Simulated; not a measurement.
Consider the substitution at a C–N bond: `C#CNC(C)=O` + `C[SiH2]O` → `C[SiH2]OC(C)=O` + `C#CN`.

Program: an electronic-structure code. Geometries: PBE0-D4/def2-TZVP. ΔE: electronic, gas phase. CCSD(T)/CBS adds triple-zeta CCSD(T) − MP2 to the extrapolated MP2 energy (def2 sets, frozen cores). This one scheme is used for every species. DFT in def2-TZVPP. B3LYP here is the variant with VWN-RPA as its local correlation; programs differ in this. One conformer a species, not always the lowest.

`C#CNC(C)=O`:

```xyz
11

C     0.350   -0.688    2.866
C     0.150   -0.619    1.686
N    -0.077   -0.552    0.366
C     0.150    0.590   -0.390
C    -0.234    0.452   -1.838
O     0.591    1.600    0.091
H     0.531   -0.742    3.912
H    -0.446   -1.369   -0.092
H    -1.227    0.887   -1.979
H    -0.257   -0.583   -2.184
H     0.470    1.024   -2.440
```

`C[SiH2]O`:

Z-matrix (Å, degrees):
```
C
Si 1 1.863
H 1 1.093 2 111.0
H 1 1.094 2 110.2 3 119.8
H 1 1.093 2 111.5 3 -120.7
O 2 1.652 1 112.6 3 57.7
H 2 1.492 1 108.9 3 -179.5
H 2 1.483 1 110.6 3 -59.4
H 6 0.957 2 117.7 1 68.6
```

`C[SiH2]OC(C)=O`:

Z-matrix (Å, degrees):
```
C
Si 1 1.856
H 1 1.093 2 110.2
H 1 1.092 2 111.0 3 119.7
H 1 1.092 2 111.0 3 -119.7
O 2 1.696 1 104.2 3 -180.0
H 2 1.482 1 111.4 3 -62.1
H 2 1.482 1 111.4 3 62.2
C 6 1.340 2 118.0 1 -180.0
C 9 1.495 6 112.7 2 180.0
O 9 1.203 6 122.0 2 -0.0
H 10 1.087 9 110.0 6 -180.0
H 10 1.092 9 109.6 6 58.7
H 10 1.092 9 109.6 6 -58.7
```

`C#CN`:

```xyz
6

C    -0.803    1.006   -0.658
C    -0.084    0.186   -0.153
N     0.768   -0.713    0.368
H    -1.442    1.730   -1.101
H     1.050   -0.531    1.319
H     0.510   -1.678    0.225
```

```tsv
level	ΔE (kcal/mol)
B3LYP-D4	-1.7
ωB97X-V	-2.9
PBE0	-1.6
SCS-MP2/def2-TZVPP	-1.3
CCSD/def2-TZVPP	-2.2
HF/def2-QZVPP	-3.5
MP2/def2-QZVPP	-0.5
SCS-MP2/def2-QZVPP	-1.0
```

Question: What does CCSD(T)/CBS give? (Best estimate.)

Answer: The calculation gave: -1.5 kcal/mol. The listed levels differ from it by -0.2, -1.4, -0.1, 0.2, -0.7, -2.0, 1.0, 0.5 kcal/mol.

Largest T1 diagnostic among the species: 0.015.

In def2-TZVPP, CCSD(T) changes the Hartree–Fock value by +1.5 kcal/mol (the triples alone add +0.1 kcal/mol) and MP2 changes it by +2.7 kcal/mol.

CCSD(T)/CBS has its own doubt, a few kJ/mol and more with outer-core shells, so smaller differences from it don't rank the levels.

Wall-clock times of runs on species here (6 to 14 atoms): PBE0-D4/def2-TZVPP single point (4 runs), 0.6 to 3.5 s each on 2 to 4 threads, plus one NVIDIA H100 GPU for one of the runs; wB97X-V/def2-TZVPP single point (4 runs), 1.6 to 9 s each on 2 to 4 threads, plus one NVIDIA H100 GPU for one of the runs; CCSD(T)/def2-TZVPP single point (4 runs), 3.3 s to 3.4 min each on 2 to 4 threads, plus one NVIDIA H100 GPU for one of the runs; CCSD(T)/def2-QZVPP single point (2 runs), 12 s to 2.9 min each on 2 threads, plus one NVIDIA H100 GPU for one of the runs. They ran on AMD EPYC 7R13 or Arm Neoverse V1 (where recorded). Some hosts and some GPUs were shared, and the program was a development build.
